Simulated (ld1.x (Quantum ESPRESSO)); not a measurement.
**Which change was made? (Po, TM)**

```
Element                 : Po
Generator               : ld1.x (Quantum ESPRESSO) 7.5
Type                    : norm-conserving Troullier–Martins (Kleinman–Bylander form)
Functional              : PBE
Relativity              : scalar-relativistic
Frozen core             : [Xe] 4f14
Valence charge          : 16
Reference configuration : 5d10 6s1 6p5
Partial waves           : 6s (bound): rc 1.55 bohr; 6p (bound): rc 2.00 bohr; 5d (bound): rc 1.05 bohr
Local potential         : all-electron potential smoothed inside 1.90 bohr (lloc = -1)
Core correction         : a·sin(br)/r model core, default radius (core density twice the valence density)
```

Cutoffs, loose and tight: the cutoffs (Ry, on a coarse ladder) from which the occupation-weighted sum of valence levels, in a spherical-Bessel basis at the reference potential, stays within 10 and 1 mRy of its value at 400 Ry. They do not see the model core or the augmentation charge, which bear on the density cutoff. Test errors are all-electron minus pseudo excitation energies from the reference, over the configurations 5d10 6s2 6p4; 5d10 6s2 6p3; 5d10 6s2 6p2; 5d10 6s1 6p4; 5d10 6s2 6p1; 5d9 6s2 6p5; 5d10 6s2 6p3.5; variants that change the core or the reference have their own tests. The largest error is taken over the tests solved by every variant that gives reliable tests at all, those not shown here included: 5d10 6s1 6p4; 5d10 6s2 6p1; 5d10 6s2 6p2; 5d10 6s2 6p3; 5d10 6s2 6p3.5; 5d10 6s2 6p4.

The base gives: outcome: generated; cutoff, loose: 90 Ry; cutoff, tight: 160 Ry; bound ghosts: s; largest test error (meV): -37.

Task: After one change the result is: outcome: generated; cutoff, loose: 90 Ry; cutoff, tight: 160 Ry; bound ghosts: s, p; largest test error (meV): -36. Which change was it?
A. wave 5d (bound): rc 1.05 bohr becomes 5d (bound): rc 1.50 bohr
B. all radii but the core radius scaled by about 1.15 (s 1.78, p 2.30, d 1.22 bohr); local potential all-electron potential smoothed inside 2.20 bohr (lloc = -1)
C. local potential all-electron potential smoothed inside 1.14 bohr (lloc = -1)

Result: C. The others give: wave 5d (bound): rc 1.05 bohr becomes 5d (bound): rc 1.50 bohr → outcome: generated; cutoff, loose: 60 Ry; cutoff, tight: 110 Ry; bound ghosts: s; largest test error (meV): -37 | all radii but the core radius scaled by about 1.15 (s 1.78, p 2.30, d 1.22 bohr); local potential all-electron potential smoothed inside 2.20 bohr (lloc = -1) → outcome: generated; cutoff, loose: 100 Ry; cutoff, tight: 120 Ry; bound ghosts: none; largest test error (meV): -34.

Run times: 4 timed runs behind this took 1.7 to 2.5 s of wall time each, on one thread (processor not recorded).
